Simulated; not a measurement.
The numbers below are computed, except where a source is named.
Cn10+, 102 electrons, occupied as [Rn] 5f13 6d3 (not the ground configuration).

Level of theory: scalar-relativistic Kohn-Sham, LDA (Slater exchange, Perdew-Wang correlation), spin-polarised, spherical densities, finite nucleus; open shells are filled with parallel spins first (spin-orbit coupling, left out, can overturn this in heavy ions); Fermi nuclear charge, rms radius 6.07 fm (estimated from 0.836 A^(1/3) + 0.57 fm) (a radial shooting solver on a logarithmic mesh with Libxc functionals).

Energy parts (eV):
total: -1275085.66
kinetic: 1686656.55
electron-nucleus: -3381683.05
Hartree: 437747.41
exchange-correlation: -17806.56

Orbitals (lengths in bohr, moments of r in powers of bohr; r(max) is where P^2 peaks; r(90%) holds 90 % of the orbital's charge):
orbital,occ.,eigenvalue (eV),r(90%),r(max),<r>
1s up,1,-192173.8,0.0187,0.005277,0.009816
1s down,1,-192173.8,0.0187,0.005277,0.009816
2s up,1,-39247.20,0.0653,0.03432,0.04122
2s down,1,-39246.99,0.0653,0.03432,0.04122
2p up,3,-29548.54,0.0685,0.03186,0.04157
2p down,3,-29548.34,0.0685,0.03186,0.04157
3s up,1,-10632.82,0.159,0.09940,0.1076
3s down,1,-10632.44,0.159,0.09940,0.1076
3p up,3,-8045.571,0.176,0.1080,0.1173
3p down,3,-8045.168,0.176,0.1080,0.1173
3d up,5,-6470.973,0.167,0.08950,0.1083
3d down,5,-6470.571,0.167,0.08950,0.1083
4s up,1,-3147.074,0.328,0.2204,0.2296
4s down,1,-3146.696,0.328,0.2204,0.2296
4p up,3,-2309.628,0.371,0.2468,0.2578
4p down,3,-2309.274,0.371,0.2468,0.2578
4d up,5,-1710.918,0.392,0.2496,0.2663
4d down,5,-1710.521,0.392,0.2496,0.2663
4f up,7,-1154.751,0.384,0.2101,0.2527
4f down,7,-1154.287,0.384,0.2101,0.2526
5s up,1,-932.4792,0.636,0.4387,0.4523
5s down,1,-931.4179,0.636,0.4386,0.4522
5p up,3,-652.2288,0.740,0.5027,0.5232
5p down,3,-651.0494,0.740,0.5026,0.5231
5d up,5,-433.3498,0.847,0.5525,0.5888
5d down,5,-432.0961,0.846,0.5524,0.5885
6s up,1,-291.6466,1.27,0.8630,0.9060
6s down,1,-289.7013,1.26,0.8617,0.9036
5f up,7,-232.3773,1.03,0.6082,0.6922
5f down,6,-230.9166,1.03,0.6078,0.6905
6p up,3,-211.3771,1.53,1.033,1.094
6p down,3,-208.8177,1.53,1.030,1.091
6d up,3,-146.6164,1.89,1.247,1.338
6d down,0,-143.7094,1.89,1.244,1.338

The highest occupied level is 6d up at -146.62 eV. The electron density at the nucleus is 4.034e+07 e/bohr^3 (large components only). Spin moment in Bohr magnetons: 4. The density falls to 0.001 e/bohr^3 at r = 2.62 bohr.

Timing: the run behind this took 0.27 s of wall time on one thread (processor not recorded).
